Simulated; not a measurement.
Al(OMe2)H3 (C₂H₉AlO), relaxed as a singlet with RKS PBE0-D4/def2-SVP, starting from the GFN2-xTB geometry. Force threshold 0.02 eV/Å.

Start:

Cartesian coordinates in Å:
```
Al 0.272 1.753 -0.395
O 0.033 -0.070 0.071
C 0.861 -1.112 -0.395
C -1.106 -0.519 0.770
H 1.680 -0.633 -0.930
H 0.312 -1.769 -1.076
H 1.254 -1.696 0.443
H -1.732 -1.148 0.131
H -0.814 -1.080 1.663
H -1.659 0.375 1.060
H -0.360 2.376 0.910
H -0.583 1.814 -1.717
H 1.842 1.710 -0.534
```

```csv
step,energy (eV),largest force component (eV/Å),SCF passes
1,-10850.8821,1.124,23
2,-10850.9534,0.692,27
3,-10850.9730,0.309,27
4,-10850.9797,0.057,27
5 (rejected),-10850.9716,0.407,26
6,-10850.9810,0.026,26
7,-10850.9842,0.030,26
8 (rejected),-10850.9819,0.295,26
9,-10850.9858,0.070,26
10,-10850.9869,0.134,25
11,-10850.9902,0.018,27
```

Force components are those of the run's own axes.

End:

Cartesian coordinates in Å:
```
Al 0.253 1.775 -0.449
O 0.128 -0.097 0.255
C 0.885 -1.123 -0.367
C -1.095 -0.533 0.828
H 1.810 -0.663 -0.736
H 0.324 -1.562 -1.208
H 1.126 -1.903 0.372
H -1.763 -0.938 0.049
H -0.893 -1.303 1.588
H -1.561 0.341 1.300
H -0.421 2.536 0.791
H -0.636 1.627 -1.781
H 1.844 1.844 -0.642
```

By distances, no bond broke or formed. The bond that changes most is Al1–O2, from 1.90 to 2.00 Å (atoms count from 1).

No frequencies were taken in this run, so the end may be a saddle point.

Hardware: 4 threads of Arm Neoverse N1 on a shared host. Wall time 28 s.
